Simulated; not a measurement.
Trial structure: SiCBr4, start arrangement: trans-bent.

```xyz
6

Si     0.0642     0.0000    -0.8942
C      0.0642     0.0000     0.9758
Br    -1.2063     1.7556    -1.7027
Br    -1.2063    -1.7556    -1.7027
Br     1.1422     1.4896     1.6618
Br     1.1422    -1.4896     1.6618
```
Charge 0, spin multiplicity 1.

The numbers are results of PBE-D3(BJ)/def2-TZVP, restricted as run, not measurements.

After 9 energy evaluations the energy has fallen by 83.6 kJ/mol and the network of the start is kept, and the end is three-dimensional, 5 bonds (4 Br with 1 neighbour, 1 C with 3 neighbours, 1 Si with 3 neighbours), SMILES BrC(Br)=[Si](Br)Br. The end point (Cs): minimum.

Final geometry:
```xyz
6

Si    -0.2025     0.0000    -0.8235
C      0.4162     0.0000     0.8163
Br    -1.0976     1.8438    -1.6260
Br    -1.0976    -1.8438    -1.6260
Br     0.9909     1.6090     1.6295
Br     0.9909    -1.6090     1.6295
```

Bonds are judged by distance (1.2 times the sum of covalent radii, 1.32 for bridging hydrogen, 1.5 where pieces are held stiffly; atoms across a flat four-ring of two O, N, S or halogen bridges, and doubly bridged s-block atoms, are not joined).
